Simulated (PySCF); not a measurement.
Species: C6H5O2P.
Numbering: `[CH2:1]=[CH:2][c:3]1[p:4][cH:5][o:6][c:7]1[CH:8]=[O:9]`

Geometry (GFN2-xTB, Å), atoms numbered from 1 in this order:
```xyz
14
C6H5O2P angstrom
C     -2.3507   -1.1092    0.3914
C     -1.4827   -0.1283    0.1638
C     -0.0606   -0.3460    0.0504
P      0.7541   -1.9244    0.1897
C      2.2262   -1.0872   -0.0772
O      2.1454    0.2263   -0.2539
C      0.8695    0.6577   -0.1850
C      0.6716    2.0820   -0.3651
O     -0.3834    2.6691   -0.3403
H     -2.0228   -2.1321    0.5040
H     -3.4073   -0.9243    0.4720
H     -1.8093    0.8958    0.0514
H      3.2226   -1.4940   -0.1210
H      1.6267    2.6141   -0.5371
```

NICS = −σ at a ghost point: NICS(0) at the centroid of the ring atoms, NICS(1) 1 Å to either side along the normal of their mean plane, zz for the tensor component along that normal. Level: GIAO PBE0/pcSseg-1 (PySCF, non-relativistic, gas phase) on the GFN2-xTB geometry, one conformer.

Ring bond lengths (Å), with Mayer bond orders in brackets: C3–P4 1.782 (1.15), P4–C5 1.714 (1.51), C5–O6 1.328 (1.12), O6–C7 1.349 (0.99), C7–C3 1.389 (1.41).

Problem. What do the NICS probes read (ppm)?

Solution. 
```json
{"ring": "C3–P4–C5–O6–C7", "type": "5-membered ring with O and P; formal bonds all aromatic", "NICS(0)": "-9.8", "NICS(1), two faces": "-10.0 / -10.0", "NICS(1)zz, two faces": "-21.9 / -21.9", "rms pucker (Å)": "0.00", "centre to ring atoms, mean (Å)": "1.28"}
```

Problem. What can be read from them?

Solution. 
- C3–P4–C5–O6–C7: mean NICS(1)zz -21.9 ppm, shielded.

Problem. And the bond-length index? Use HOMA with the parameters of Krygowski (1993).

Solution. 
- C3–P4–C5–O6–C7: HOMA 0.48; the largest term is that of O6–C7, α(R − Ropt)² = 1.10.

Problem. What field does 14.1 T along the ring normal induce along that normal at the first NICS(1) probe listed for ring C3–P4–C5–O6–C7, 1 Å off the ring?

Solution. NICSzz × B0 = -21.9 ppm × 14.1 T = -309 μT, against the applied field.

Problem. What are the shieldings of the ring atoms and their hydrogens in the same run (means over atoms taken as equivalent)?

Solution. 
| atoms | environment | σ isotropic (ppm) | principal values of the symmetric part, first atom (ppm) |
| --- | --- | --- | --- |
| C3 | substituted aromatic carbon | 22.3 | -69.9, -1.3, 138.0 |
| P4 | phosphorus bonded to 2 C | 178.1 | -24.0, 110.2, 448.1 |
| C5 | aromatic CH next to a ring oxygen | -7.2 | -161.0, 36.9, 102.5 |
| O6 | furan-type oxygen | -21.0 | -243.7, -37.9, 218.7 |
| C7 | substituted aromatic carbon | 28.7 | -43.1, 30.9, 98.3 |
| H13 | aromatic hydrogen | 22.79 | 20.8, 21.1, 26.5 |

Time and hardware: the PBE0/pcSseg-1 NMR shielding run behind this (14 atoms in its input) needed 2.1 min on one thread (processor not recorded).
